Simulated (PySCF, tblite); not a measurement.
Isomers of C4H2ClFO2S2. Method: GFN2-xTB as coded in tblite; computed harmonic values from a numerical Hessian at the method's own geometry, unscaled. This tight-binding method is rough: wavenumbers can miss measured ones by several per cent, in bad cases by 10 to 20. One conformer each.

Electronic energies: PBE0/pcSseg-1 single points on the GFN2-xTB geometries (PySCF, gas phase).

| SMILES | electronic energy, lowest = 0 (kcal/mol) |
| --- | --- |
| O=S(=O)(Cl)c1cc(F)cs1 | 0.0 |
| O=S(=O)(Cl)c1sccc1F | 1.4 |
| O=S(=O)(Cl)c1ccc(F)s1 | 2.2 |

Question: How do GFN2-xTB zero-point energies change the relative energies?

Answer: 
```csv
SMILES,ZPE (kcal/mol),of it from modes above 1550 cm⁻¹,electronic (kcal/mol),"with ZPE, lowest = 0 (kcal/mol)",lowest mode (cm⁻¹),rings
O=S(=O)(Cl)c1cc(F)cs1,36.2,11.3,0.0,0.0,26,1
O=S(=O)(Cl)c1sccc1F,36.3,11.3,1.4,1.6,23,1
O=S(=O)(Cl)c1ccc(F)s1,36.3,11.2,2.2,2.3,29,1
```

The zero-point energies span 0.1 kcal/mol, from `O=S(=O)(Cl)c1cc(F)cs1` to `O=S(=O)(Cl)c1sccc1F`. The order is unchanged.

Question: And how do the electronic energies of GFN2-xTB itself compare?

Answer: `O=S(=O)(Cl)c1cc(F)cs1` 0.0; `O=S(=O)(Cl)c1sccc1F` 0.6; `O=S(=O)(Cl)c1ccc(F)s1` 1.4 kcal/mol, lowest = 0. Against the energies above, taken from the same isomer `O=S(=O)(Cl)c1cc(F)cs1`, the largest difference is 0.8 kcal/mol.

Wall times with 12 atoms in the input, where recorded: PBE0/pcSseg-1 NMR shielding in PySCF (3 runs), 34 s to 1.9 min each. They ran on one thread of Arm Neoverse V1 (where recorded). The times give a sense of scale. Some hosts were shared with other jobs, which can slow a run.
